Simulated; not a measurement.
Results of a calculation; reference values are marked as such.
All-electron atom: Bk44+ in [Kr] 4d10 4f7 (the NIST ground configuration).

Level of theory: Dirac Kohn-Sham, PBE, spin-unpolarised, spherical densities, point nucleus; open shells are shared between the two j in proportion to 2j + 1 (a radial shooting solver on a logarithmic mesh with Libxc functionals).

Energy parts (eV):
part                       energy
total                  -845066.35
kinetic                1079137.00
electron-nucleus      -2118658.82
Hartree                 206790.65
exchange-correlation    -12335.18

Orbitals (lengths in bohr, moments of r in powers of bohr; r(max) is where P^2 peaks):
orbital  occ.  eigenvalue (eV)       <r^4>      <r^2>    r(max)
1s1/2       2        -133863.5   1.462e-07  0.0002239  0.007332
2s1/2       2        -26999.54  0.00001928   0.003269   0.04462
2p1/2       2        -26131.74  0.00001086   0.002227   0.03136
2p3/2       4        -21125.98  0.00002256   0.003385   0.04098
3s1/2       2        -8263.778   0.0006733    0.02105    0.1262
3p1/2       2        -7874.560   0.0005652    0.01881    0.1165
3p3/2       4        -6694.057   0.0009519    0.02471    0.1352
3d3/2       4        -6100.509   0.0005906    0.01839    0.1035
3d5/2       6        -5868.282   0.0006825    0.01993    0.1084
4s1/2       2        -3370.460     0.01163    0.09078    0.2753
4p1/2       2        -3193.390     0.01143    0.08912    0.2703
4p3/2       4        -2845.262     0.01736     0.1105    0.3033
4d3/2       4        -2572.639     0.01630     0.1048    0.2880
4d5/2       6        -2506.456     0.01812     0.1107    0.2968
4f5/2       3        -2162.852     0.01388    0.09299    0.2428
4f7/2       4        -2143.145     0.01454    0.09540    0.2464

The highest occupied level is 4f7/2 at -2143.1 eV. The density falls to 0.001 e/bohr^3 at r = 0.92 bohr.

Timing: the run behind this took 0.12 s (wall time) on one thread (processor not recorded).
